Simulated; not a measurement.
Trend from Ne+ to Rn+: ionisation energy by Delta-SCF between NIST ground configurations, and size. Method: Dirac Kohn-Sham, LDA (Slater exchange, Perdew-Wang correlation), spin-unpolarised, spherical densities, point nucleus; open shells fill j = l - 1/2 first; computed with a radial shooting solver on a logarithmic mesh with Libxc functionals.

species      configuration  configuration of the ion  IE (eV)  NIST (eV)       kind   -e(HOMO) (eV)  r at 0.001 e/bohr^3 (bohr)
Ne+           [He] 2s2 2p5              [He] 2s2 2p4   43.358     40.963       exp.  32.390 (2p3/2)                        2.63
Ar+           [Ne] 3s2 3p5              [Ne] 3s2 3p4   28.652     27.630       exp.  22.127 (3p3/2)                        3.44
Kr+      [Ar] 3d10 4s2 4p5         [Ar] 3d10 4s2 4p4   25.042     24.360       exp.  19.430 (4p3/2)                        3.73
Xe+      [Kr] 4d10 5s2 5p5         [Kr] 4d10 5s2 5p4   21.398     20.975  semi-emp.  16.685 (5p3/2)                        4.11
Rn+               [Hg] 6p5                  [Hg] 6p4   19.274       19.0     theory  14.940 (6p3/2)                        4.26

Reference values: NIST Atomic Spectra Database (exp. = measured, semi-emp. = semi-empirical, theory = theoretical value adopted there). Spin polarisation and multiplet splitting are left out, so open shells lie too high by an amount that depends on their filling.

Beside tabulated values, note that spin-unpolarised runs miss the spin-polarisation part of the exchange energy of open shells.

Cost: 10 timed runs behind this took 0.03 to 0.16 s of wall time each (median 0.09 s), on one thread (processor not recorded).
